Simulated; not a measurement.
The curium ion Cm51+, 45 electrons, occupied as [Kr] 4d9.

All-electron calculation, scalar-relativistic Kohn-Sham, SOGGA, spin-polarised, spherical densities, finite nucleus; open shells are filled with parallel spins first (spin-orbit coupling, left out, can overturn this in heavy ions); Fermi nuclear charge, rms radius 5.8153 fm. Program: a radial shooting solver on a logarithmic mesh with Libxc functionals.

Energy parts (eV):
part                       energy
total                  -799313.23
kinetic                 965703.21
electron-nucleus      -1921417.82
Hartree                 167191.72
exchange-correlation    -10790.34

Orbitals (lengths in bohr, moments of r in powers of bohr; r(90%) holds 90 % of the orbital's charge):
orbital	occ.	eigenvalue (eV)	r(90%)
1s up	1	-131189.8	0.0238
1s down	1	-131189.7	0.0238
2s up	1	-26991.23	0.0841
2s down	1	-26989.75	0.0841
2p up	3	-22551.73	0.0830
2p down	3	-22550.43	0.0830
3s up	1	-8751.251	0.202
3s down	1	-8750.422	0.202
3p up	3	-7523.678	0.213
3p down	3	-7522.774	0.213
3d up	5	-6542.765	0.200
3d down	5	-6541.473	0.200
4s up	1	-3875.550	0.399
4s down	1	-3872.401	0.399
4p up	3	-3437.133	0.425
4p down	3	-3434.057	0.425
4d up	5	-3050.150	0.433
4d down	4	-3047.043	0.433

The highest occupied level is 4d down at -3047.0 eV. For comparison, the ionisation energy in NIST's Atomic Spectra Database is 3050 eV (theoretical). In exact Kohn-Sham theory the highest level is minus the ionisation energy, but local and semilocal functionals leave it too shallow, through self-interaction and a potential that decays too fast; potentials with the right tail come closer.

The calculation behind this took 0.16 s of wall time on one thread (processor not recorded).
